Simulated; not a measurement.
Question: The actinium ion Ac+, 88 electrons, occupied as [Rn] 7s2. Calculated with a radial shooting solver on a logarithmic mesh with Libxc functionals: scalar-relativistic Kohn-Sham, r2SCAN, spin-polarised, spherical densities, finite nucleus; meta-GGA in the generalised Kohn-Sham scheme; Fermi nuclear charge, rms radius 5.6697 fm. Some entries of the table are withheld. Estimate them.

orbital  occ.  eigenvalue (eV)  r(max) (bohr)
1s          2        -107121.0       0.008616
2s          2        -19817.13        0.05078
2p          6              (1)        0.04302
3s          2        -4961.488         0.1434
3p          6        -4070.630         0.1454
3d         10              (2)         0.1188
4s          2              (3)         0.3203
4p          6        -954.1587         0.3406
4d         10        -644.0898         0.3444
4f         14              (4)         0.3027
5s          2              (5)         0.6750
5p          6        -185.9891         0.7484
5d         10         -89.0027         0.8559
6s          2         -48.7308          1.467
6p          6              (6)          1.743
7s          2          -9.2726          3.602

Answer: 
(1) 2p eigenvalue (eV): -16648.40
(2) 3d eigenvalue (eV): -3254.301
(3) 4s eigenvalue (eV): -1246.666
(4) 4f eigenvalue (eV): -311.0764
(5) 5s eigenvalue (eV): -274.1091
(6) 6p eigenvalue (eV): -27.7237

Cost: the calculation behind this took 0.28 s of wall time on one thread (processor not recorded).
